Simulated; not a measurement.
Reactions of CH$_{5}$FOSeSi (`CO[SiH](F)[SeH]`).

Gas-phase electronic energies from the program, PBE0-D4/def2-TZVP geometries. CBS: MP2 limit from def2 TZ/QZ plus the TZ coupled-cluster correction, frozen cores. This one scheme is used for every species, atoms too. DFT in def2-TZVPP. No spin–orbit coupling; open shells (•) take unrestricted orbitals. Spin–orbit coupling would lower the free atoms: a little for F. def2 core potentials past Kr. For Br, Sb, Se, Ti outer-core shells are correlated without core-valence functions, so the limit isn't a true one: a few kJ/mol of doubt a bond, and 10 to 20 or more in all where bonds break to atoms. Scalar relativity is left out up to krypton. One conformer a species, not always the lowest.

| reaction | CCSD(T)/CBS(def2) (kJ/mol) |
| --- | --- |
| `CO[SiH](F)[SeH]` + `[SiH3]O[Si]Br` → `F[SiH]([SeH])O[SiH3]` + `CO[Si]Br` | -12 |
| `CO[SiH](F)[SeH]` + `FC[SiH3]` → `FC([SiH3])[SeH]` + `CO[SiH2]F` | ? |
| `CO[SiH](F)[SeH]` → `F[SiH2][SeH]` + `C=O` | 218 |
| `CO[SiH](F)[SeH]` + `C[O][SbH][F]` → `[F][SbH][SeH]` + `CO[SiH](F)OC` | -96 |
| `CO[SiH](F)[SeH]` + NH₃ → `N[SiH](F)[SeH]` + CH₃OH | 46 |
| `CO[SiH](F)[SeH]` + `N=C=O` → `CO[SiH](F)N=C=O` + H₂Se | -47 |
| `CO[SiH](F)[SeH]` + `C1CO1` → `[SeH]C1CO1` + `CO[SiH2]F` | ? |
| `CO[SiH](F)[SeH]` + `[CH3][Ti]([F])([F])[Cl]` → `CO[SiH](C)F` + `[F][Ti]([F])([Cl])[SeH]` | -59 |
| `CO[SiH](F)[SeH]` + `F[SiH2][S][AlH2]` → `CO[SiH](F)S[SiH2]F` + `[AlH2][SeH]` | ? |
| `CO[SiH](F)[SeH]` + F• → `CO[Si](F)[SeH]`• + H–F | -181 |

(1) Fill in the missing values. (An estimate is asked.)

Largest T1 diagnostic: 0.024, for `[F][Ti]([F])([Cl])[SeH]`.

Results:

(1) Computed: `CO[SiH](F)[SeH]` + `FC[SiH3]` → `FC([SiH3])[SeH]` + `CO[SiH2]F`: +98.0 kJ/mol; `CO[SiH](F)[SeH]` + `C1CO1` → `[SeH]C1CO1` + `CO[SiH2]F`: +110.4 kJ/mol; `CO[SiH](F)[SeH]` + `F[SiH2][S][AlH2]` → `CO[SiH](F)S[SiH2]F` + `[AlH2][SeH]`: -6.6 kJ/mol.

Wall times of runs on species here (2 to 13 atoms): PBE0-D4/def2-TZVPP single point (28 runs), 0.15 to 27 s each on 2 to 4 threads, plus one NVIDIA H100 GPU for 3 of the runs; PBE0-D4/def2-TZVP vibrational analysis (24 runs), 1.2 s to 2.8 min each on 2 to 4 threads, plus one NVIDIA H100 GPU for one of the runs. They ran on various AMD EPYC, Arm Neoverse and Intel Xeon processors (where recorded). Some hosts and some GPUs were shared, so the times are rough. The program was a development build.
